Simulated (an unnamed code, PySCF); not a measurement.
CH7AlSi (SMILES [CH3][AlH][SiH3]), singlet, at a GFN2-xTB geometry (such geometries of metal compounds can be far from the true shape), with bond 9-7 at 1.4 times its length. Base run: CASSCF(6,6)/6-31G (PySCF).

Here is a job for PySCF.
```python
from pyscf import gto, scf, mcscf
import numpy

mol = gto.Mole()
mol.atom = '''
    Al   -0.527621    0.184558   -0.569671
    H    -1.675620   -0.510449   -1.390102
    C    -0.308164    2.096883   -1.079420
    H     0.660798    2.340354   -1.535346
    H    -0.435969    2.809170   -0.253321
    H    -1.072647    2.352367   -1.828251
    Si    0.610387   -1.227837    1.038442
    H     0.588489   -0.732962    2.435371
    H     2.628557   -1.546373    0.678825
    H     0.045650   -2.593948    1.134136
'''
mol.basis = '6-31g'
mol.charge = 0
mol.spin = 0
mol.verbose = 3
mol.build()

mf = scf.RHF(mol)
mf.kernel()
mc = mcscf.CASSCF(mf, 6, 6)
mc.fix_spin_(ss=0.0)
mc.kernel()
occ = numpy.linalg.eigvalsh(mc.fcisolver.make_rdm1(mc.ci, mc.ncas, mc.nelecas))[::-1]
ss = mc.fcisolver.spin_square(mc.ci, mc.ncas, mc.nelecas)[0]
print('natural occupations', occ.round(4), ' <S^2>', round(ss, 4))
```

Programs used: unnamed code, PySCF; a row that names a program was run with it.

Variants of this job, named by their change:

```csv
change,ΔE vs base (mEh),natural occupations,<S^2> of the state
base,0.000,1.98 1.98 1.91 0.09 0.03 0.01,0.00
state_average = 2 states,…,-,-
fix_spin_ = off,0.000,1.98 1.98 1.91 0.09 0.03 0.01,0.00
conv_tol = 1e-5,0.116,1.98 1.98 1.91 0.09 0.03 0.01,0.00
"active space = 6 electrons, 8 orbitals",…,…,0.00
code = unnamed,-12.009,-,-
"code = unnamed; correction = SC-NEVPT2, all electrons",…,-,-
correction = SC-NEVPT2,-162.0,1.98 1.98 1.91 0.09 0.03 0.01,0.00
solver = newton,0.000,1.98 1.98 1.91 0.09 0.03 0.01,0.00
"active space = 6 electrons, 4 orbitals",20.942,2.00 2.00 1.91 0.09,0.00
orbitals = fixed (CASCI),39.909,2.00 2.00 1.97 0.03 0.00 0.00,0.00
```

Q: Fill in the missing entries.

A: 
- state_average = 2 states, ΔE vs base (mEh): 12.255
- active space = 6 electrons, 8 orbitals, ΔE vs base (mEh): -6.398
- active space = 6 electrons, 8 orbitals, natural occupations: 1.98 1.97 1.91 0.09 0.02 0.01 0.01 0.00
- code = unnamed; correction = SC-NEVPT2, all electrons, ΔE vs base (mEh): -163.6

Active orbitals are taken around the Fermi level unless the row says otherwise; CASSCF can end in different local minima, and two programs can end on different orbitals. State-averaged rows give the lowest state.

The unnamed code warned in this series: other orbitals give a lower active-space energy.
